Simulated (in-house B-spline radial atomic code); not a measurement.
Ionisation energies along the 80-electron series, configuration [Xe] 4f14 5d10 5f1 6s1, as differences of self-consistent energies. NIST's values go from ground level to ground level; the uncertainty of those that are theory runs from under 0.1 % in few-electron ions to several per cent in heavy many-electron ones. Computed with a radial B-spline atomic code at the basis-set limit: non-relativistic Hartree-Fock, average of the configuration, point nuclei.

For ions that NIST doesn't list, the configuration is carried over from the isoelectronic series.

This level leaves out relativity, spin-orbit splitting included, which matters for heavy ions.

| ion | configuration after | ionisation energy (eV) | IE/(q+1)² (eV) | -ε less Coulomb ΔSCF (eV) |
| --- | --- | --- | --- | --- |
| Mt29+ | [Xe] 4f14 5d10 5f1 | 663.5 | 0.73719 | 0.17086 |
| Ds30+ | [Xe] 4f14 5d10 5f1 | 698.7 | 0.72709 | 0.17133 |
| Rg31+ | [Xe] 4f14 5d10 5f1 | ? | ? | ? |
| Cn32+ | [Xe] 4f14 5d10 5f1 | ? | ? | ? |
| Fl34+ | [Xe] 4f14 5d10 5f1 | 847.7 | 0.69199 | 0.17324 |
| Mc35+ | [Xe] 4f14 5d10 5f1 | 886.9 | 0.68433 | 0.17372 |
| Lv36+ | [Xe] 4f14 5d10 5f1 | 926.9 | 0.67705 | 0.17419 |
| Ts37+ | [Xe] 4f14 5d10 5f1 | 967.7 | 0.67012 | 0.17467 |
| Og38+ | [Xe] 4f14 5d10 5f1 | 1009.2 | 0.66351 | 0.17514 |

Question: Fill in the row of Rg31+.

Answer: ionisation energy (eV): 734.8; IE/(q+1)² (eV): 0.71757; -ε less Coulomb ΔSCF (eV): 0.1718.

Question: Fill in the row of Cn32+.

Answer: ionisation energy (eV): 771.6; IE/(q+1)² (eV): 0.70857; -ε less Coulomb ΔSCF (eV): 0.17228.

Run times: 18 timed runs behind this needed 0.07 to 0.23 s of wall time each (median 0.12 s), on one thread (processor not recorded).
